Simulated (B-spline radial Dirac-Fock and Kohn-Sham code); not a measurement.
**Photoelectron lines of Hs⁺ at 56.7 eV**

System: Hs⁺, configuration 1s2 2s2 2p6 3s2 3p6 3d10 4s2 4p6 4d10 4f14 5s2 5p6 5d10 5f14 6s2 6p6 6d5 7s2 (predicted ground configuration).

Input file task.json (cfg lists n, l and occupation; rrms is the nuclear radius in fm):

```json
{"items": [{
  "Z": 108,
  "q": 1,
  "cfg": [[1, 0, 2], [2, 0, 2], [2, 1, 6], [3, 0, 2], [3, 1, 6], [3, 2, 10], [4, 0, 2], [4, 1, 6], [4, 2, 10], [4, 3, 14], [5, 0, 2], [5, 1, 6], [5, 2, 10], [5, 3, 14], [6, 0, 2], [6, 1, 6], [6, 2, 5], [7, 0, 2]],
  "A": 269,
  "rrms": 5.9666,
  "do": ["binding", "quiet", "photo"],
  "hv": [28.5, 39.6, 56.7, 64.2, 64.9, 182.0, 340.0, 360.0, 386.0, 692.0, 943.0, 1000.0, 1280.0, 1400.0, 4160.0, 4400.0, 5630.0, 8110.0, 17700.0, 18400.0, 26200.0, 27300.0, 86600.0, 153000.0]
}]}
```

Launch: `python xray_run.py task.json out`

Model: the independent-particle Dirac-Slater model, thresholds from Dirac-Fock. Program: an atomic code on a B-spline grid. The asymmetry parameter β is from the dipole term alone. Kinetic energies are from the vacuum level. Open shells are spread statistically over j, without multiplet splitting.

The last column is dσ/dΩ = σ/(4π) · [1 + β P₂(cos θ)] at θ = 0° from the polarisation vector of linearly polarised light.

```csv
subshell,electrons,binding (eV),kinetic (eV),σ (kb),β,dσ/dΩ (kb/sr)
6d3/2,2,18.94,37.76,1820,0.87,271
6d5/2,3,17.08,39.62,2100,1.31,386
7s,2,17.54,39.16,129,-0.23,7.93
```

Branching ratios of the spin-orbit partners (statistical value in brackets): 6d 1.15 (1.50).

At such low photon energies correlation between channels can change these cross sections by tens of per cent.

Run: 14 s of CPU time on 1 thread of Neoverse-N1 (shared host), peak memory 0.55 GiB.

Values without a named source are computed, but for edge energies of neutral atoms, which are taken from tables.
